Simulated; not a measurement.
Reaction (ligand exchange at the Si–Br bond): `C[Si](F)(Cl)Br` + H–F → `C[Si](F)(F)Cl` + HBr

Gas-phase electronic energies from the program, PBE0-D4/def2-TZVP geometries. CBS: MP2 limit from def2 TZ/QZ plus the TZ coupled-cluster correction, frozen cores. This one scheme is used for every species. Functionals use def2-TZVPP. B3LYP here is the variant with VWN-RPA as its local correlation; programs differ in this. For Br outer-core shells are correlated without core-valence functions, which leaves a few kJ/mol of doubt a bond. Scalar relativity is left out up to krypton.

`C[Si](F)(Cl)Br`:

```xyz
8

C     0.523   -0.399    0.809
Si   -0.453    0.351   -0.556
F    -1.825    0.919    0.002
Cl    0.538    1.910   -1.409
Br   -0.946   -1.130   -2.108
H     0.738    0.356    1.569
H    -0.040   -1.215    1.266
H     1.466   -0.793    0.428
```

H–F:

Cartesian coordinates in Å:
```
F -0.087 -0.452 0.006
H 0.087 0.452 -0.006
```

`C[Si](F)(F)Cl`:

```xyz
8

C    -0.106    0.917   -0.418
Si    0.054   -0.712    0.405
F     0.958   -0.606    1.699
F    -1.357   -1.245    0.882
Cl    0.870   -2.120   -0.807
H    -0.551    1.642    0.268
H     0.874    1.286   -0.727
H    -0.741    0.838   -1.302
```

HBr:

Cartesian coordinates in Å:
```
Br 0.362 0.516 0.328
H -0.362 -0.516 -0.328
```

Is it downhill or uphill in electronic energy at CCSD(T)/CBS, and by how much? (Estimate.)

The calculation gave: Downhill: ΔE = -0.56 eV.

What do these levels give: r2SCAN-D4, B3LYP-D4, PBE-QIDH, PBE, revPBE, r2SCAN, r2SCANh, LC-ωPBE, CCSD/def2-SVP, HF/def2-TZVPP, SCS-MP2/def2-QZVPP, HF/CBS(def2)? (Estimate.)

The calculation gave: r2SCAN-D4 -0.63, B3LYP-D4 -0.63, PBE-QIDH -0.56, PBE -0.56, revPBE -0.56, r2SCAN -0.64, r2SCANh -0.64, LC-ωPBE -0.63, CCSD/def2-SVP -0.67, HF/def2-TZVPP -0.80, SCS-MP2/def2-QZVPP -0.59, HF/CBS(def2) -0.83 eV.

Largest T1 diagnostic among the species: 0.011.

Leaving LDA and LC-ωPBE aside and taking each functional with its dispersion term where it has one, the values, not all of them listed here, spread over 0.24 eV, from CAM-B3LYP-D4 to revPBE-D4. At CCSD(T), def2-SVP lies −0.10 eV from the extrapolated value and def2-TZVPP −0.08 eV. In def2-TZVPP, CCSD(T) changes the Hartree–Fock value by +0.17 eV (the triples alone add +0.03 eV) and MP2 changes it by +0.25 eV.

Wall-clock times of runs on species here (2 to 8 atoms): LC-wPBE/def2-TZVPP single point, 0.55 s on 2 threads; PBE-D4/def2-TZVPP single point (4 runs), 0.2 to 2.6 s each on 2 to 4 threads; CAM-B3LYP-D4/def2-TZVPP single point (4 runs), 0.2 to 4.4 s each on 2 to 4 threads; r2SCAN-D4/def2-TZVPP single point (4 runs), 0.5 to 5.5 s each on 2 to 4 threads; MP2/def2-QZVPP single point (2 runs), 9 to 22 s each on 4 threads; PBE0-D4/def2-TZVP vibrational analysis (4 runs), 1.2 s to 2.5 min each on 2 to 4 threads. They ran on AMD EPYC 7R13 or Intel Xeon Platinum 8488C (where recorded). Some hosts were shared, and the program was a development build.
